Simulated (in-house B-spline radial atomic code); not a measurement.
Whole-atom quantities along the 78-electron series, configuration [Xe] 4f14 5d10. Computed with a B-spline radial code for spherical atoms: non-relativistic Hartree-Fock, average of the configuration, point nuclei.

For ions that NIST doesn't list, the configuration is carried over from the isoelectronic series.

This level leaves out relativity, spin-orbit splitting included, which matters for heavy ions.

| ion | Z | E/Z² (Eh) | Σ<r²> (bohr²) | n(0)/Z³ (bohr⁻³) | Lamb diamagnetic shielding (ppm) | repulsion over attraction |
| --- | --- | --- | --- | --- | --- | --- |
| Bk19+ | 97 | -3.0814 | 14.676 | 0.72289 | 12378.2 | 0.14277 |
| Cf20+ | 98 | -3.0919 | 14.084 | 0.72315 | 12533.8 | 0.14177 |
| Es21+ | 99 | ? | ? | ? | ? | ? |
| Fm22+ | 100 | -3.1124 | 13.01 | 0.72366 | 12844.9 | 0.13979 |
| Md23+ | 101 | -3.1224 | 12.523 | 0.72391 | 13000.3 | 0.13881 |
| No24+ | 102 | -3.1323 | 12.065 | 0.72415 | 13155.8 | 0.13783 |
| Lr25+ | 103 | ? | ? | ? | ? | ? |
| Rf26+ | 104 | -3.1517 | 11.226 | 0.72463 | 13466.6 | 0.13591 |
| Db27+ | 105 | ? | ? | ? | ? | ? |
| Sg28+ | 106 | -3.1705 | 10.478 | 0.7251 | 13777.2 | 0.13402 |
| Bh29+ | 107 | -3.1797 | 10.133 | 0.72532 | 13932.5 | 0.13309 |
| Hs30+ | 108 | -3.1887 | 9.806 | 0.72555 | 14087.8 | 0.13217 |
| Mt31+ | 109 | -3.1977 | 9.4956 | 0.72577 | 14243.1 | 0.13125 |
| Ds32+ | 110 | -3.2065 | 9.2006 | 0.72598 | 14398.3 | 0.13035 |
| Rg33+ | 111 | -3.2151 | 8.9198 | 0.7262 | 14553.5 | 0.12945 |
| Cn34+ | 112 | -3.2237 | 8.6524 | 0.72641 | 14708.7 | 0.12857 |
| Fl36+ | 114 | -3.2404 | 8.1541 | 0.72682 | 15019.1 | 0.12682 |
| Mc37+ | 115 | -3.2486 | 7.9217 | 0.72703 | 15174.2 | 0.12596 |
| Lv38+ | 116 | -3.2567 | 7.6995 | 0.72723 | 15329.4 | 0.12511 |
| Ts39+ | 117 | -3.2647 | 7.487 | 0.72742 | 15484.5 | 0.12427 |
| Og40+ | 118 | -3.2726 | 7.2835 | 0.72762 | 15639.6 | 0.12344 |

Question: Fill in the row of Es21+.

Answer: E/Z² (Eh): -3.1022; Σ<r²> (bohr²): 13.529; n(0)/Z³ (bohr⁻³): 0.72341; Lamb diamagnetic shielding (ppm): 12689.3; repulsion over attraction: 0.14078.

Question: Fill in the row of Lr25+.

Answer: E/Z² (Eh): -3.1421; Σ<r²> (bohr²): 11.633; n(0)/Z³ (bohr⁻³): 0.72439; Lamb diamagnetic shielding (ppm): 13311.2; repulsion over attraction: 0.13687.

Question: Fill in the row of Db27+.

Answer: E/Z² (Eh): -3.1611; Σ<r²> (bohr²): 10.841; n(0)/Z³ (bohr⁻³): 0.72486; Lamb diamagnetic shielding (ppm): 13621.9; repulsion over attraction: 0.13496.

Question: With what power of Z does the column «Σ<r²> (bohr²)» change over this range?

Answer: A fit of the logarithm of its size against log Z from Z = 97 to 118 has slope -3.56. Unscreened non-relativistic hydrogenic orbitals would give -2.

Time and hardware: 21 timed runs behind this took 0.06 to 0.24 s of wall time each (median 0.1 s), on one thread (processor not recorded).
